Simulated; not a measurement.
The numbers below are computed, except where a source is named.
Po14+, 70 electrons, occupied as [Xe] 4f14 5d2 (the NIST ground configuration). Code: a radial shooting solver on a logarithmic mesh with Libxc functionals. Model: scalar-relativistic Kohn-Sham, PBEsol, spin-polarised, spherical densities, finite nucleus; open shells are filled with parallel spins first (spin-orbit coupling, left out, can overturn this in heavy ions); Fermi nuclear charge, rms radius 5.5628 fm.

Normalised radial functions P(r) = r R(r), r in bohr:

r,4f up,5s up,5d up
0.0005973,0.0000,0.0757,0.0000
0.0006898,0.0000,0.0841,0.0000
0.0007903,0.0000,0.0928,0.0000
0.0009127,0.0000,0.1027,0.0000
0.001054,0.0000,0.1135,0.0000
0.001208,0.0000,0.1245,0.0000
0.001395,0.0000,0.1369,0.0000
0.001611,0.0000,0.1500,0.0001
0.001845,0.0000,0.1630,0.0001
0.002131,0.0000,0.1772,0.0001
0.002461,0.0000,0.1917,0.0002
0.00282,0.0000,0.2053,0.0003
0.003256,0.0000,0.2192,0.0004
0.003761,0.0000,0.2321,0.0006
0.004309,0.0000,0.2426,0.0008
0.004976,0.0000,0.2511,0.0012
0.005747,0.0000,0.2559,0.0017
0.006584,0.0000,0.2558,0.0025
0.007604,0.0001,0.2495,0.0037
0.008781,0.0001,0.2352,0.0053
0.01006,0.0002,0.2129,0.0075
0.01162,0.0004,0.1787,0.0109
0.01342,0.0006,0.1324,0.0156
0.01537,0.0010,0.0772,0.0219
0.01775,0.0017,0.0070,0.0310
0.0205,0.0028,-0.0730,0.0434
0.02349,0.0044,-0.1541,0.0593
0.02713,0.0072,-0.2395,0.0813
0.03133,0.0117,-0.3155,0.1100
0.0359,0.0184,-0.3685,0.1441
0.04146,0.0292,-0.3924,0.1881
0.04788,0.0457,-0.3709,0.2397
0.05485,0.0688,-0.3008,0.2939
0.06335,0.1043,-0.1717,0.3531
0.07316,0.1552,0.0052,0.4075
0.08382,0.2215,0.1959,0.4457
0.0968,0.3152,0.3877,0.4604
0.1118,0.4367,0.5230,0.4351
0.1281,0.5784,0.5560,0.3638
0.1479,0.7548,0.4588,0.2321
0.1708,0.9507,0.2228,0.0466
0.1957,1.1412,-0.0925,-0.1618
0.226,1.3298,-0.4466,-0.3857
0.261,1.4820,-0.7162,-0.5686
0.2991,1.5713,-0.8014,-0.6604
0.3454,1.5913,-0.6561,-0.6348
0.3989,1.5280,-0.2805,-0.4671
0.457,1.3972,0.2099,-0.1906
0.5278,1.2000,0.7459,0.1850
0.6095,0.9675,1.1648,0.5801
0.6983,0.7410,1.3662,0.9035
0.8064,0.5184,1.3482,1.1297
0.9314,0.3320,1.1366,1.1970
1.067,0.1985,0.8429,1.1134
1.232,0.1026,0.5286,0.9064
1.423,0.0462,0.2811,0.6439
1.63,0.0188,0.1312,0.4083
1.883,0.0061,0.0483,0.2159
2.175,0.0016,0.0141,0.0952
2.491,0.0004,0.0035,0.0363
2.877,0.0001,0.0006,0.0104
3.323,0.0000,0.0001,0.0023
3.807,0.0000,0.0000,0.0004
4.397,0.0000,0.0000,0.0000

4f up: eigenvalue -437.42 eV, 0 radial nodes, <r> = 0.423 bohr, 90 % of the charge inside 0.664 bohr. 5s up: eigenvalue -424.02 eV, 4 radial nodes at r = 0.0180, 0.0729, 0.188, 0.432 bohr, <r> = 0.779 bohr, 90 % of the charge inside 1.10 bohr. 5d up: eigenvalue -268.55 eV, 2 radial nodes at r = 0.176, 0.493 bohr, <r> = 0.980 bohr, 90 % of the charge inside 1.40 bohr.

Run time: the run behind this needed 0.29 s of wall time on one thread (processor not recorded).
